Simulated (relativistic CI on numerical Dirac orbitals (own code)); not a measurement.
## Ra+: sensitivity of the levels to the model

Base calculation: Dirac-Coulomb-Breit CI, orbitals from a KLI potential per configuration, model QED (radiative potential, 1s self-energy scaled to tabulated hydrogen-like ionisation energies), valence Slater integrals scaled by 0.85, P86 correlation energy added to each configuration.

CI space (outside the closed core [Rn]): 7s, 6d, 7p, 8s, 7d, 5f, 8p, 9s, 7f, 8d, 9p, 6f, 10s, 9d, 5g, 11s. Levels of other configurations are missing.

The lowest level and the first level of each name with at least 55 % of one term (blank where a level has no safe partner in the second run):

| Level | Base (cm⁻¹) | Shift (cm⁻¹) |
| --- | --- | --- |
| 7s ²S1/2 | 0.0 | 0.0 |
| 6d ²D3/2 | 11832.0 | -518.6 |
| 6d ²D5/2 | 12533.9 | -519.5 |
| 7p ²P°1/2 | 20428.9 | +1198.3 |
| 7p ²P°3/2 | 24342.0 | +1198.1 |
| 8s ²S1/2 | 41269.7 | +2077.7 |
| 7d ²D3/2 | 46292.1 | +2295.4 |
| 7d ²D5/2 | 46667.5 | +2296.1 |
| 8p ²P°1/2 | 48792.4 | +1760.2 |
| 5f ²F°7/2 | 49827.8 | +1606.5 |
| 5f ²F°5/2 | 49870.6 | +1592.2 |
| 8p ²P°3/2 | 50232.7 | +1760.3 |
| 9s ²S1/2 | 56945.3 | +2012.4 |
| 8d ²D3/2 | 59462.8 | +2035.7 |
| 8d ²D5/2 | 59681.1 | +2035.9 |
| 6f ²F°7/2 | 60015.9 | +1030.0 |
| 9p ²P°1/2 | 60612.3 | +1682.4 |
| 6f ²F°5/2 | 60704.6 | +1045.4 |
| 9p ²P°3/2 | 61300.3 | +1682.4 |
| 5g ²G9/2 | 63224.5 | +492.9 |
| 5g ²G7/2 | 63225.0 | +492.9 |
| 10s ²S1/2 | 64801.5 | +1732.8 |

For a near-neutral ion this model can misplace configurations by up to about 10,000 cm⁻¹ (more where the count of f electrons changes) and terms by 10 to 25 % of their spread. Rates follow the energies as ν³ (E1, M1) or ν⁵ (E2), so they and the lifetimes can be off by large factors. The fine structure of a lone outer electron comes out too small, for d and f at times inverted, and misplaced configurations move strength between like terms. 12 of the 12 excited levels that our extract of the measured tables holds in this range could be paired (the sources list more); they are missed by 1587 cm⁻¹ on average and 2573 at most, and levels without a partner can miss by more.

**Question.** One thing was changed in a second run, which moved the levels as shown. Which?
A. Breit term removed
B. QED terms removed
C. one mean potential for all configurations
D. self-excluded LDA correlation estimate
E. configuration mixing switched off
F. no correlation estimate

**Answer.** D. Self-excluded LDA correlation estimate. A correlation estimate moves all levels of a configuration together before mixing; mixed levels move by a weighted share.

Run times: of two timed runs behind this, the shorter needed 2.4 s of wall time and the longer 3.6 s, on one thread of Arm Neoverse V1 (where recorded). Some hosts were shared, so the times are rough.
